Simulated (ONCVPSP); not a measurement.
**Pseudopotential generation for caesium (Cs): ONCV, PBE, scalar-relativistic.**

```json
{
 "Element": "caesium (Cs)",
 "Generator": "ONCVPSP 4.0.1",
 "Type": "optimised norm-conserving Vanderbilt (ONCV)",
 "Functional": "PBE",
 "Relativity": "scalar-relativistic",
 "Frozen core": "[Xe]",
 "Valence charge": "1",
 "Reference configuration": "5d1",
 "Partial waves": "s scattering state at 0.44 Ha: rc 3.55 bohr, ncon 4, nbas 7, qcut 1.5 1/bohr, 2 projectors, debl 4 Ha; p scattering state at 0.18 Ha: rc 4.10 bohr, ncon 4, nbas 8, qcut 2.3 1/bohr, 1 projector; 5d: rc 4.00 bohr, ncon 4, nbas 7, qcut 2.7 1/bohr, 1 projector",
 "Local potential": "polynomial inside 3.20 bohr (lpopt 1, dvloc0 3 Ha)",
 "Core correction": "Teter function, fcfact 2.25, rcfact 1.75"
}
```

In the s channel the program set the typed energies aside and used 0.050, 4.050 Ha.

All-electron outer shells of the reference configuration (PBE, scalar-relativistic, ld1.x):

| shell | level (eV) | outermost node (bohr) | outermost maximum (bohr) |
| --- | --- | --- | --- |
| 5d | -0.58 | 1.06 | 3.46 |

Results:

```
Cutoffs needed             : 2.8 Ha and 4.0 Ha (the cutoffs (Ha) at which the residual kinetic energy of the hardest occupied pseudo-wave falls to 1 and 0.1 mHa per electron) The cutoffs count occupied waves only; projector 2 of the s channel, the hardest unoccupied one, needs 14 Ha at the loose tolerance.
Ghost test                 : no bound ghost flagged but for a GHOST(-) flag that falls on a real empty level of the atom; GHOST(+) flagged for s at 111.1 eV
Configuration tests        : 1 of 4 tests not solved or not reliable
rms error of d²Exc/dni dnj : 15.38 mHa without and 7.23 mHa with the model core
```

Generation and tests took about 4.6 s on one core of a shared server CPU.
